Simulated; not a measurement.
Problem. These are the eigenvalues of the occupied orbitals of an atom or ion with whole-number occupations (eV). Calculated with a radial shooting solver on a logarithmic mesh with Libxc functionals: scalar-relativistic Kohn-Sham, r2SCAN, spin-polarised, spherical densities, finite nucleus; meta-GGA in the generalised Kohn-Sham scheme; Fermi nuclear charge, rms radius of each element as measured or else 0.836 A^(1/3) + 0.57 fm.

| orbital | eigenvalue |
|---|---|
| 1s up | -170038.3 |
| 1s down | -170038.3 |
| 2s up | -33895.42 |
| 2s down | -33895.24 |
| 2p up | -26266.50 |
| 2p down | -26266.34 |
| 3s up | -8980.408 |
| 3s down | -8980.389 |
| 3p up | -6924.862 |
| 3p down | -6924.838 |
| 3d up | -5548.161 |
| 3d down | -5548.063 |
| 4s up | -2502.390 |
| 4s down | -2502.270 |
| 4p up | -1834.396 |
| 4p down | -1834.308 |
| 4d up | -1307.412 |
| 4d down | -1307.291 |
| 4f up | -800.1933 |
| 4f down | -800.0701 |
| 5s up | -615.6595 |
| 5s down | -615.2967 |
| 5p up | -398.3387 |
| 5p down | -398.0533 |
| 5d up | -210.8391 |
| 5d down | -210.5977 |
| 6s up | -101.0505 |
| 6s down | -99.8911 |
| 6p up | -47.5301 |
| 6p down | -44.7284 |
| 5f up | -38.4716 |
| 5f down | -37.8396 |
| 7s up | -10.1884 |
| 6d up | -7.5032 |
| 7p up | -2.4402 |

Which element is it, and in what charge state? The configuration may be excited. Open shells, if any, are filled with parallel spins first.

Solution. Z = 107, bohrium, charge 0: Bh in [Rn] 5f14 6d5 7s1 7p1. The list shows which subshells hold electrons but not how many an open one holds; the 1s level, -6248.8 hartree, gives Z - s = 111.8 by -(Z - s)^2/2, which with screening and relativity narrows Z to a few neighbours, and the depths of the outer levels then fix element, charge and occupations together.

Time and hardware: the calculation behind this needed 0.25 s on one thread (processor not recorded).
